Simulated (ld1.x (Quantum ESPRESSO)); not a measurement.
Building the TM potential for Ra (PBEsol, scalar-relativistic).

Input for ld1.x (Quantum ESPRESSO) 7.5:

```
&input
   title='Ra', zed=88., rel=1, dft='PBESOL', iswitch=3,
   config='[Rn] 6d0 7s2 7p0',
   nld=3, rlderiv=4.50, eminld=-2.0, emaxld=5.0, deld=0.02
 /
 &inputp
   pseudotype=2, tm=.true., lloc=-2, rcloc=3.45,
   nlcc=.true., new_core_ps=.true., rcore=1.00,
   file_pseudopw='Ra.UPF', file_wfcaegen='ae.wfc', file_wfcncgen='nc.wfc', file_beta='beta', file_chi='chi'
 /
3
7S  1  0   2.00   0.00  4.15  4.15  0.0
7P  2  1   0.00   0.00  3.30  3.30  0.0
6D  3  2   0.00   0.00  1.20  1.20  0.0
 &test
   configts(1)='6d0 7s2 7p0'
 /
```

Command:

```bash
ld1.x < Ra.in > Ra.out
```

Resulting log (shortened: banner, matrices, multipoles, cross overlaps and the repeated all-electron block are left out):

```
Program LD1 v.7.5
     --------------------------- All-electron run ----------------------------

     Ra
     scalar relativistic calculation

     atomic number is 88.00
     dft =PBESOL   lsd =0 sic =0 latt =0  beta=0.20 tr2=1.0E-14
     Exchange-correlation= PBESOL
                           (   1   4  10   8   0   0   0)
     mesh =1287 r(mesh) =  99.25211 a.u. xmin = -7.00 dx = 0.01250
     1 Ry =  13.60569312 eV, c = 137.03599908

     n l     nl                  e(Ry)          e(Ha)          e(eV)
     1 0     1S 1( 2.00)     -7659.2746     -3829.6373   -104209.7403
     2 0     2S 1( 2.00)     -1407.6136      -703.8068    -19151.5584
     2 1     2P 1( 6.00)     -1185.5878      -592.7939    -16130.7441
     3 0     3S 1( 2.00)      -349.1505      -174.5752     -4750.4345
     3 1     3P 1( 6.00)      -286.8122      -143.4061     -3902.2786
     4 0     4S 1( 2.00)       -85.6318       -42.8159     -1165.0796
     4 1     4P 1( 6.00)       -65.2441       -32.6221      -887.6912
     3 2     3D 1(10.00)      -229.1343      -114.5671     -3117.5306
     5 0     5S 1( 2.00)       -17.8189        -8.9094      -242.4384
     5 1     5P 1( 6.00)       -11.7275        -5.8638      -159.5611
     4 2     4D 1(10.00)       -43.5186       -21.7593      -592.1010
     6 0     6S 1( 2.00)        -2.5746        -1.2873       -35.0286
     5 2     5D 1(10.00)        -5.0848        -2.5424       -69.1820
     4 3     4F 1(14.00)       -20.0312       -10.0156      -272.5387
     6 1     6P 1( 6.00)        -1.2203        -0.6102       -16.6037
     6 2     6D 1( 0.00)        -0.0975        -0.0488        -1.3268
     7 0     7S 1( 2.00)        -0.2430        -0.1215        -3.3069
     7 1     7P 1( 0.00)        -0.0727        -0.0364        -0.9892

     final scf error:  7.4E-15 reached in  33 iterations

     Etot =  -49936.012039 Ry,  -24968.006020 Ha, -679414.055595 eV

     Ekin =   57774.085572 Ry,   28887.042786 Ha,  786056.478759 eV
     Encl = -125653.268244 Ry,  -62826.634122 Ha,-1709599.807635 eV
     Eh   =   18803.162542 Ry,    9401.581271 Ha,  255830.059285 eV
     Exc  =    -859.991909 Ry,    -429.995955 Ha,  -11700.786005 eV

     normalization and overlap integrals

     s(1S/1S) =  1.000000  <r> =   0.0146  <r2> =    0.0003  r(max) =   0.0087
     s(2S/2S) =  1.000000  <r> =   0.0612  <r2> =    0.0044  r(max) =   0.0516
     s(2P/2P) =  1.000000  <r> =   0.0564  <r2> =    0.0039  r(max) =   0.0438
     s(3S/3S) =  1.000000  <r> =   0.1578  <r2> =    0.0285  r(max) =   0.1455
     s(3P/3P) =  1.000000  <r> =   0.1611  <r2> =    0.0301  r(max) =   0.1474
     s(4S/4S) =  1.000000  <r> =   0.3439  <r2> =    0.1334  r(max) =   0.3239
     s(4P/4P) =  1.000000  <r> =   0.3688  <r2> =    0.1544  r(max) =   0.3448
     s(3D/3D) =  1.000000  <r> =   0.1463  <r2> =    0.0250  r(max) =   0.1207
     s(5S/5S) =  1.000000  <r> =   0.7313  <r2> =    0.5978  r(max) =   0.6857
     s(5P/5P) =  1.000000  <r> =   0.8256  <r2> =    0.7654  r(max) =   0.7673
     s(4D/4D) =  1.000000  <r> =   0.3843  <r2> =    0.1701  r(max) =   0.3491
     s(6S/6S) =  1.000000  <r> =   1.6727  <r2> =    3.1305  r(max) =   1.5071
     s(5D/5D) =  1.000000  <r> =   0.9960  <r2> =    1.1303  r(max) =   0.8804
     s(4F/4F) =  1.000000  <r> =   0.3877  <r2> =    0.1772  r(max) =   0.3081
     s(6P/6P) =  1.000000  <r> =   2.0955  <r2> =    4.9614  r(max) =   1.8407
     s(6D/6D) =  1.000000  <r> =   4.2619  <r2> =   22.0464  r(max) =   3.0349
     s(7S/7S) =  1.000000  <r> =   4.7102  <r2> =   25.0424  r(max) =   4.0966
     s(7P/7P) =  1.000000  <r> =   6.8354  <r2> =   53.4069  r(max) =   5.6699

     ------------------------ End of All-electron run ------------------------

     --------------------- Generating NC pseudopotential ---------------------

      Generating local potential from pseudized AE potential:
      Matching radius rcloc =   3.4500
      Enforcing V''(0)=0 (lloc=-2)

      Local pseudo, rcloc= 3.482 Estimated cut-off energy=     2.81 Ry

      Computing core charge for nlcc:

       r > 1.01 : true rho core
      Core charge pseudized with two Bessel functions
      Integrated core pseudo-charge :  37.88

      Wfc   7S  rcut= 4.148  Using Troullier-Martins method

      Wfc   7P  rcut= 3.312  Using Troullier-Martins method

      Wfc   6D  rcut= 1.188  Using Troullier-Martins method

     ------------------- End of pseudopotential generation -------------------

     Computing logarithmic derivative in   4.49935

       Warning: n=3, l=2 expected 0 nodes, found 1
       Setting wfc to zero for this iteration
       (This warning will only be printed once per wavefunction)

     Computing logarithmic derivative in   4.49935
     Computing the partial wave expansion
     R is outside the sphere for l=    0 j= 0.00
     R is outside the sphere for l=    1 j= 0.00
     R is outside the sphere for l=    2 j= 0.00

     ---------------------- Testing the pseudopotential ----------------------

     Ra
     scalar relativistic calculation

     atomic number is 88.00   valence charge is  2.00
     dft =PBESOL   lsd =0 sic =0 latt =0  beta=0.20 tr2=1.0E-14
     mesh =1287 r(mesh) =  99.25211 xmin = -7.00 dx = 0.01250

     n l     nl             e AE (Ry)        e PS (Ry)    De AE-PS (Ry)
     3 2     6D   1( 0.00)       -0.09752       -0.09752        0.00000
     1 0     7S   1( 2.00)       -0.24305       -0.24305        0.00000
     2 1     7P   1( 0.00)       -0.07270       -0.07270       -0.00000

     eps = 3.7E-15  iter =  3

     Etot =  -49936.012039 Ry,  -24968.006020 Ha, -679414.055595 eV
     Etotps =   -91.956879 Ry,     -45.978440 Ha,   -1251.137082 eV

     Ekin =       0.262549 Ry,       0.131275 Ha,       3.572163 eV
     Encl =      -1.855324 Ry,      -0.927662 Ha,     -25.242968 eV
     Ehrt =       0.763506 Ry,       0.381753 Ha,      10.388030 eV
     Ecxc =     -91.430838 Ry,     -45.715419 Ha,   -1243.979925 eV
     (Ecc =     -90.804140 Ry,     -45.402070 Ha,   -1235.453264 eV)
     Epseu=       0.303227 Ry,       0.151614 Ha,       4.125617 eV

     ---------------------- End of pseudopotential test ----------------------
```

Note: ghost state, extra bound levels that the all-electron valence spectrum of the same l lacks: p at -44.7 eV. A true bound ghost makes a file unfit for plane-wave use. The 6d radius (1.20 bohr) lies inside the outermost node of the all-electron wave (1.22 bohr), which a nodeless pseudo-wave cannot match soundly.

Generation and configuration tests took about 4.2 s on one core of a shared server CPU.

Transferability test of the new file with ld1.x, input:

```
&input
   title='Ra', zed=88., rel=1, dft='PBESOL', iswitch=2,
   config='[Rn] 6d0 7s2 7p0'
 /
 &test
   file_pseudo='Ra.UPF', nconf=8,
   configts(1)='6d0 7s2 7p0',
   configts(2)='6d0 7s1 7p0',
   configts(3)='6d0 7s1.5 7p0',
   configts(4)='6d0 7s1 7p1',
   configts(5)='6d1 7s0 7p0',
   configts(6)='6d0.5 7s1.5 7p0',
   configts(7)='6d0 7s0 7p2',
   configts(8)='6d1 7s1 7p0'
 /
```

```bash
ld1.x < Ra.test.in > Ra.test.out
```

Pseudopotential blocks of its output, shortened (energy terms left out; the distinct warnings before each block abridged to one line each):

```
     Warning: n=3, l=2 expected 0 nodes, found 1
     ---------------------- Testing the pseudopotential ----------------------

     n l     nl             e AE (Ry)        e PS (Ry)    De AE-PS (Ry)
     3 2     6D   1( 0.00)       -0.09752       -0.09752        0.00000
     1 0     7S   1( 2.00)       -0.24305       -0.24305        0.00000
     2 1     7P   1( 0.00)       -0.07270       -0.07270       -0.00000

     eps = 1.6E-16  iter =  4

     Etot =  -49936.012039 Ry,  -24968.006020 Ha, -679414.055595 eV
     Etotps =   -91.956879 Ry,     -45.978440 Ha,   -1251.137079 eV

     ---------------------- End of pseudopotential test ----------------------

          ---------------------- Testing the pseudopotential ----------------------

     n l     nl             e AE (Ry)        e PS (Ry)    De AE-PS (Ry)
     3 2     6D   1( 0.00)       -0.45083       -0.45083        0.00000
     1 0     7S   1( 1.00)       -0.56687       -0.56873        0.00185
     2 1     7P   1( 0.00)       -0.33915       -0.34256        0.00340

     eps = 4.2E-16  iter =  7

     Etot =  -49935.609922 Ry,  -24967.804961 Ha, -679408.584502 eV
     Etotps =   -91.554268 Ry,     -45.777134 Ha,   -1245.659269 eV
     dEtot_ae =       0.402118 Ry
     dEtot_ps =       0.402612 Ry,   Delta E=      -0.000494 Ry

     ---------------------- End of pseudopotential test ----------------------

          ---------------------- Testing the pseudopotential ----------------------

     n l     nl             e AE (Ry)        e PS (Ry)    De AE-PS (Ry)
     3 2     6D   1( 0.00)       -0.26673       -0.26673        0.00000
     1 0     7S   1( 1.50)       -0.40081       -0.40100        0.00019
     2 1     7P   1( 0.00)       -0.20120       -0.20139        0.00019

     eps = 1.5E-15  iter =  7

     Etot =  -49935.851536 Ry,  -24967.925768 Ha, -679411.871838 eV
     Etotps =   -91.796326 Ry,     -45.898163 Ha,   -1248.952638 eV
     dEtot_ae =       0.160503 Ry
     dEtot_ps =       0.160554 Ry,   Delta E=      -0.000050 Ry

     ---------------------- End of pseudopotential test ----------------------

          ---------------------- Testing the pseudopotential ----------------------

     n l     nl             e AE (Ry)        e PS (Ry)    De AE-PS (Ry)
     3 2     6D   1( 0.00)       -0.16288       -0.16288        0.00000
     1 0     7S   1( 1.00)       -0.29681       -0.29797        0.00117
     2 1     7P   1( 1.00)       -0.11866       -0.11771       -0.00095

     eps = 6.9E-16  iter =  9

     Etot =  -49935.837818 Ry,  -24967.918909 Ha, -679411.685193 eV
     Etotps =   -91.781670 Ry,     -45.890835 Ha,   -1248.753231 eV
     dEtot_ae =       0.174221 Ry
     dEtot_ps =       0.175210 Ry,   Delta E=      -0.000988 Ry

     ---------------------- End of pseudopotential test ----------------------

          BEWARE! Errors in PS-KS equations
     Warning: n=1, l=0 expected 0 nodes, found 1
     Warning: n=2, l=1 expected 0 nodes, found 1
     ---------------------- Testing the pseudopotential ----------------------

     n l     nl             e AE (Ry)        e PS (Ry)    De AE-PS (Ry)
     3 2     6D   1( 1.00)       -0.40361       -0.40361        0.00000
     1 0     7S   1( 0.00)       -0.52565       -0.52565        0.00000
     2 1     7P   1( 0.00)       -0.30914       -0.30914        0.00000

     eps = 1.5E-30  iter =  3

     Etot =  -49935.491095 Ry,  -24967.745547 Ha, -679406.967778 eV
     Etotps =   -91.207747 Ry,     -45.603873 Ha,   -1240.944613 eV
     dEtot_ae =       0.520945 Ry
     dEtot_ps =       0.749132 Ry,   Delta E=      -0.228188 Ry

     ---------------------- End of pseudopotential test ----------------------

          BEWARE! Errors in PS-KS equations
     ---------------------- Testing the pseudopotential ----------------------

     n l     nl             e AE (Ry)        e PS (Ry)    De AE-PS (Ry)
     3 2     6D   1( 0.50)       -0.08922       -0.08922        0.00000
     1 0     7S   1( 1.50)       -0.23601       -0.40100        0.16499  !
     2 1     7P   1( 0.00)       -0.07079       -0.04656       -0.02424  !

     eps = 8.7E-15  iter = 28

     Etot =  -49935.939031 Ry,  -24967.969516 Ha, -679413.062271 eV
     Etotps =   -91.840936 Ry,     -45.920468 Ha,   -1249.559587 eV
     dEtot_ae =       0.073008 Ry
     dEtot_ps =       0.115944 Ry,   Delta E=      -0.042936 Ry

     ---------------------- End of pseudopotential test ----------------------

          ---------------------- Testing the pseudopotential ----------------------

     n l     nl             e AE (Ry)        e PS (Ry)    De AE-PS (Ry)
     3 2     6D   1( 0.00)       -0.21915       -0.21915        0.00000
     1 0     7S   1( 0.00)       -0.33979       -0.34341        0.00361
     2 1     7P   1( 2.00)       -0.15274       -0.15124       -0.00151

     eps = 6.1E-17  iter = 15

     Etot =  -49935.655344 Ry,  -24967.827672 Ha, -679409.202507 eV
     Etotps =   -91.595664 Ry,     -45.797832 Ha,   -1246.222501 eV
     dEtot_ae =       0.356695 Ry
     dEtot_ps =       0.361215 Ry,   Delta E=      -0.004520 Ry

     ---------------------- End of pseudopotential test ----------------------

          BEWARE! Errors in PS-KS equations
     ---------------------- Testing the pseudopotential ----------------------

     n l     nl             e AE (Ry)        e PS (Ry)    De AE-PS (Ry)
     3 2     6D   1( 1.00)       -0.08314       -0.08314        0.00000
     1 0     7S   1( 1.00)       -0.23064       -0.56873        0.33809  !
     2 1     7P   1( 0.00)       -0.07016       -0.07431        0.00416

     eps = 6.7E-15  iter = 41

     Etot =  -49935.865549 Ry,  -24967.932775 Ha, -679412.062493 eV
     Etotps =   -91.637410 Ry,     -45.818705 Ha,   -1246.790485 eV
     dEtot_ae =       0.146490 Ry
     dEtot_ps =       0.319469 Ry,   Delta E=      -0.172979 Ry

     ---------------------- End of pseudopotential test ----------------------
```
